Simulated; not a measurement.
Results of a calculation; reference values are marked as such.
Rf II, configuration [Hg] 5f14 6p5 6d2 7s2 (not the ground configuration). Level of theory: Dirac Kohn-Sham, PBE, spin-unpolarised, spherical densities, finite nucleus; open shells are shared between the two j in proportion to 2j + 1; Fermi nuclear charge, rms radius 5.95 fm (estimated from 0.836 A^(1/3) + 0.57 fm) (a radial shooting solver on a logarithmic mesh with Libxc functionals).

Normalised radial functions P(r) = r R(r) (large component), r in bohr:

r           6p1/2    7s1/2    6d5/2
0.000662   0.0175   0.0293   0.0000
0.001061   0.0256   0.0379   0.0000
0.001701   0.0378   0.0470   0.0000
0.002728   0.0567   0.0544   0.0001
0.004338   0.0853   0.0557   0.0005
0.006955   0.1277   0.0432   0.0017
0.01115    0.1798   0.0084   0.0057
0.01788    0.2141  -0.0457   0.0178
0.02866    0.1599  -0.0816   0.0485
0.04558   -0.0501  -0.0310   0.1039
0.07307   -0.2838   0.0931   0.1483
0.1172    -0.0789   0.0581   0.0598
0.1878     0.3939  -0.1475  -0.1641
0.3011    -0.0788   0.0329  -0.1086
0.4827    -0.5420   0.1860   0.2691
0.7678     0.5336  -0.2635   0.1242
1.231      1.0425  -0.1334  -0.4728
1.973      0.4330   0.5366  -0.7016
3.164      0.0534   0.6183  -0.4692
5.072      0.0013   0.2184  -0.1517
8.067      0.0000   0.0216  -0.0182

6p1/2: eigenvalue -60.453 eV, 4 radial nodes at r = 0.0418, 0.126, 0.289, 0.635 bohr, <r> = 1.25 bohr, 90 % of the charge inside 1.80 bohr. 7s1/2: eigenvalue -13.124 eV, 6 radial nodes at r = 0.0121, 0.0515, 0.133, 0.289, 0.598, 1.35 bohr, <r> = 2.96 bohr, 90 % of the charge inside 4.27 bohr. 6d5/2: eigenvalue -10.071 eV, 3 radial nodes at r = 0.134, 0.346, 0.852 bohr, <r> = 2.41 bohr, 90 % of the charge inside 3.71 bohr.

Run time: the calculation behind this took 0.3 s (wall time) on one thread (processor not recorded).
